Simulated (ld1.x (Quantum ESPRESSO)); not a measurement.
**Plane-wave convergence, TM potential for thorium (Th)**

```json
{
 "Element": "Th",
 "Generator": "ld1.x (Quantum ESPRESSO) 7.5",
 "Type": "norm-conserving Troullier–Martins (Kleinman–Bylander form)",
 "Functional": "revPBE",
 "Relativity": "scalar-relativistic",
 "Frozen core": "[Xe] 4f14 5d10",
 "Valence charge": "12",
 "Reference configuration": "5f0 6s2 6p6 6d2 7s1.5 7p0.5",
 "Partial waves": "6s (bound): rc 2.10 bohr; 6p (bound): rc 2.75 bohr; 6d (bound): rc 3.05 bohr; 5f (bound, empty): rc 1.65 bohr",
 "Local potential": "all-electron potential smoothed inside 2.80 bohr (lloc = -2)",
 "Core correction": "a·sin(br)/r model core inside 1.70 bohr"
}
```

Occupied shells without a wave of their own: 7p, 7s. They enter only through the test configuration that unscreens the potential, and ld1.x also counts them in the model core charge.

The pseudo-atom Hamiltonian at the reference potential is diagonalised in spherical Bessel functions j_l(qr) that vanish at 20 bohr, with q² up to the cutoff. All-electron valence levels (Ry): 6s -3.4197, 7s -0.3514, 6p -1.7624, 7p -0.1125, 6d -0.2633, 5f -0.3263.

Question: How do the lowest levels (Ry) of each channel move with the cutoff, and are there ghosts?

Answer:

```csv
cutoff (Ry),s #1,s #2,p #1,p #2,d #1,f #1,f #2,Σ f·Δε (mRy)
8,-3.2601,-0.3970,-1.7544,-0.1137,-0.2611,0.0711,0.1793,373.7
10,-3.3203,-0.3971,-1.7550,-0.1143,-0.2630,0.0711,0.1790,245.1
15,-3.3965,-0.3977,-1.7606,-0.1144,-0.2632,0.0710,0.1784,57.8
18,-3.4050,-0.3980,-1.7619,-0.1145,-0.2633,0.0710,0.1780,32.5
25,-3.4074,-0.3980,-1.7622,-0.1145,-0.2633,0.0708,0.1756,25.7
30,-3.4135,-0.3980,-1.7623,-0.1145,-0.2633,0.0706,0.1705,12.9
35,-3.4178,-0.3980,-1.7624,-0.1145,-0.2633,0.0693,0.1419,3.8
45,-3.4191,-0.3980,-1.7624,-0.1145,-0.2633,-0.0775,0.0728,1.2
50,-3.4192,-0.3980,-1.7624,-0.1145,-0.2633,-0.1575,0.0723,1.0
60,-3.4195,-0.3980,-1.7624,-0.1145,-0.2633,-0.2617,0.0720,0.3
70,-3.4196,-0.3980,-1.7624,-0.1145,-0.2633,-0.3072,0.0719,0.1
400,-3.4197,-0.3980,-1.7624,-0.1145,-0.2633,-0.3263,0.0719,0.0
```

Result: no extra level below or beside the all-electron valence levels (s, p, d, f tested); 10 mRy is reached at 35 Ry and 1 mRy at 55 Ry.

The cutoffs count occupied waves only; the empty 5f level needs 80 Ry at the loose tolerance. The potential misses its own reference levels by up to 0.6 eV. ld1.x takes every shell without a wave as core, so the model core holds the 7p, 7s electrons as well and exchange and correlation see them twice. This cancels in the reference configuration, but the file is broken for other ones, and its errors say nothing about a proper core correction. Its largest configuration-test error is -3800 meV.

Cost: the calculation behind this took 2.6 s of wall time on one thread (processor not recorded).
